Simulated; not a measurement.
A set of 12 reactions (ligand exchange), with CCSD(T)/CBS values in kJ/mol:

```json
{"reaction": "`O[SiH2][SnH2][Cl]` + `O[SiH]1C=C1` → `O[SiH2]O[SiH]1C=C1` + `[Cl][SnH3]`", "ΔE": "-94.4"}
{"reaction": "`B[C](=C)[AlH][CH3]` + `[NH2][GeH3]` → `B[NH][GeH3]` + `C=[CH][AlH][CH3]`", "ΔE": "-127.6"}
{"reaction": "`B[NH][Al]([F])[SH]` + HCl → `[F][Al]([SH])[Cl]` + `BN`", "ΔE": "-88.4"}
{"reaction": "`[CH3][Al]([F])[GeH3]` + CH₃OH → `C[O][Al]([CH3])[F]` + GeH₄", "ΔE": "-110.6"}
{"reaction": "`FC(F)([SiH3])Cl` + `[NH2][Al]([NH2])[OH]` → `[NH2][Al]([NH2])[O][SiH3]` + `FC(F)Cl`", "ΔE": "-137.9"}
{"reaction": "`O[SiH2]S[SiH2][SiH3]` + `N[Si](O)(Cl)Cl` → `O[SiH2]N[Si](O)(Cl)Cl` + `[SiH3][SiH2]S`", "ΔE": "-2.8"}
{"reaction": "`[F][Sc]([F])[O][SiH3]` + `CC(=N)O` → `C/C(O)=N\\[SiH3]` + `[OH][Sc]([F])[F]`", "ΔE": "67.3"}
{"reaction": "`[OH][AlH][SiH2][SeH]` + `OPO` → `OP(O)[SeH]` + `[OH][AlH][SiH3]`", "ΔE": "37.3"}
{"reaction": "`[BH2][SnH2][SiH3]` + `CCO` → `BOCC` + `[SiH3][SnH3]`", "ΔE": "-157.3"}
{"reaction": "`F[SiH2]CS` + `O[SiH2]S` → `O[SiH2]S[SiH2]F` + CH₃SH", "ΔE": "-67.6"}
{"reaction": "`[CH3][AlH][CH2][GeH3]` + `O[SiH2]O` → `[CH3][AlH][O][SiH2]O` + `[CH3][GeH3]`", "ΔE": "-156.2"}
{"reaction": "`C[SiH2][GeH2][OH]` + `BN[SiH3]` → `BN([SiH3])[SiH2]C` + `[OH][GeH3]`", "ΔE": "-36.1"}
```

Isolated molecules relaxed with PBE0-D4/def2-TZVP; ΔE leaves out vibrations. CCSD(T)/CBS adds triple-zeta CCSD(T) − MP2 to the extrapolated MP2 energy (def2 sets, frozen cores). This one scheme is used for every species. Functionals use def2-TZVPP. B3LYP here is the variant with VWN-RPA as its local correlation; programs differ in this. Elements past krypton have def2 core potentials. For Ge, Sc, Se, Sn outer-core shells are correlated without core-valence functions, which leaves a few kJ/mol of doubt a bond. Scalar relativity is left out up to krypton. Each species was taken in one conformer, which may not be the lowest. Close contacts that the SMILES don't draw, and that count in the energies: H···Al 2.02 Å in `B[NH][Al]([F])[SH]`.

(1) Give the mean, mean absolute and largest difference (level minus CCSD(T)/CBS, kJ/mol) for: PBE-D4, PBE0-D4, B3LYP-D4, ωB97X-V, ωB97M-V, B2PLYP, PBE0, B3LYP, CCSD(T)/def2-TZVPP, HF/def2-QZVPP, MP2/def2-QZVPP, SCS-MP2/def2-QZVPP, MP2/CBS(def2), CCSD/CBS(def2). (An estimate is asked.)

The largest T1 diagnostic in the set is 0.017, for `[OH][Sc]([F])[F]` (customary mark 0.02).

CCSD(T)/CBS is a level of theory with its own doubt, and the functionals carry their triple-zeta basis error, so these figures describe this set and don't rank the functionals.

## Answers

(1) Computed: 
| level | mean | mean absolute | largest |
| --- | --- | --- | --- |
| PBE-D4 | 5.0 | 10.2 | 22.9 |
| PBE0-D4 | 2.7 | 6.1 | 12.0 |
| B3LYP-D4 | -4.0 | 4.7 | -10.6 |
| ωB97X-V | -2.0 | 2.5 | -7.4 |
| ωB97M-V | -2.5 | 3.0 | -9.6 |
| B2PLYP | -4.6 | 5.4 | -10.4 |
| PBE0 | 2.8 | 6.1 | 16.1 |
| B3LYP | -3.9 | 6.3 | 12.1 |
| CCSD(T)/def2-TZVPP | -2.0 | 3.0 | -7.4 |
| HF/def2-QZVPP | -12.4 | 16.0 | -37.3 |
| MP2/def2-QZVPP | -2.6 | 3.4 | -8.2 |
| SCS-MP2/def2-QZVPP | -4.3 | 4.9 | -10.9 |
| MP2/CBS(def2) | -1.5 | 2.9 | -6.1 |
| CCSD/CBS(def2) | -1.0 | 2.2 | -5.0 |

Wall-clock times of runs on species here (2 to 15 atoms): PBE-D4/def2-TZVPP single point (48 runs), 0.25 to 7.5 s each on 2 to 4 threads, plus one NVIDIA H100 GPU for 2 of the runs; B3LYP-D4/def2-TZVPP single point (48 runs), 0.25 to 14 s each on 2 to 4 threads, plus one NVIDIA H100 GPU for 2 of the runs; B97M-V/def2-TZVPP single point (39 runs), 0.7 to 17 s each on 2 to 4 threads, plus one NVIDIA H100 GPU for one of the runs; MP2/def2-QZVPP single point (40 runs), 3.6 to 60 s each on 2 to 4 threads, plus one NVIDIA H100 GPU for 2 of the runs; CCSD(T)/def2-QZVPP single point (8 runs), 0.95 to 87 s each on 2 to 4 threads, plus one NVIDIA H100 GPU for 2 of the runs; PBE0-D4/def2-TZVP vibrational analysis (39 runs), 1.5 s to 5.6 min each on 2 to 4 threads, plus one NVIDIA H100 GPU for one of the runs. They ran on various AMD EPYC, Arm Neoverse and Intel Xeon processors (where recorded). Some hosts and some GPUs were shared, and the program was a development build.
